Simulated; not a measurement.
`S[SiH2]BCCl` → `CS[SiH2]BCl`  (isomerisation)

Program: an electronic-structure code. Geometries: PBE0-D4/def2-TZVP. ΔE: electronic, gas phase. CCSD(T)/CBS adds triple-zeta CCSD(T) − MP2 to the extrapolated MP2 energy (def2 sets, frozen cores). DFT in def2-TZVPP. B3LYP here is the variant with VWN-RPA as its local correlation; programs differ in this. Each species was taken in one conformer, which may not be the lowest. Close contacts that the SMILES don't draw, and that count in the energies: Cl···B 2.14 Å in `S[SiH2]BCCl`.

```
             level  ΔE (kJ/mol)  difference from CCSD(T)/CBS
            PBE-D4        -80.6                          6.8
           PBE0-D4        -83.6                          3.8
          B3LYP-D4        -90.3                         -2.9
           ωB97X-V        -88.9                         -1.5
           ωB97M-V        -84.6                          2.8
            B2PLYP        -91.2                         -3.8
               PBE        -82.1                          5.3
            r2SCAN        -85.5                          1.9
              PBE0        -84.7                          2.7
             B3LYP        -92.8                         -5.4
     HF/def2-TZVPP       -108.7                        -21.3
SCS-MP2/def2-TZVPP        -89.9                         -2.5
CCSD(T)/def2-TZVPP        -86.8                          0.6
     HF/def2-QZVPP       -109.0                        -21.6
     MP2/CBS(def2)        -87.0                          0.4
    CCSD/CBS(def2)        -90.8                         -3.4
       CCSD(T)/CBS        -87.4                            0
```

Largest T1 diagnostic among the species: 0.012.

In def2-TZVPP, CCSD(T) changes the Hartree–Fock value by +21.9 kJ/mol (the triples alone add +3.4 kJ/mol) and MP2 changes it by +22.3 kJ/mol.

CCSD(T)/CBS has its own doubt, a few kJ/mol and more with outer-core shells, so smaller differences from it don't rank the levels.

Wall-clock times of runs on species here (11 atoms): PBE-D4/def2-TZVPP single point (2 runs), 3.1 to 3.4 s each; PBE0-D4/def2-TZVPP single point (2 runs), 4.1 to 4.4 s each; wB97X-V/def2-TZVPP single point (2 runs), 11 s each; wB97M-V/def2-TZVPP single point (2 runs), 15 to 16 s each; PBE0-D4/def2-TZVP relaxation (2 runs), 45 s to 2.2 min each; CCSD(T)/def2-TZVPP single point (2 runs), 3 to 3.3 min each. They ran on 4 threads of Arm Neoverse V1. The hosts were shared with other jobs. The program was a development build.
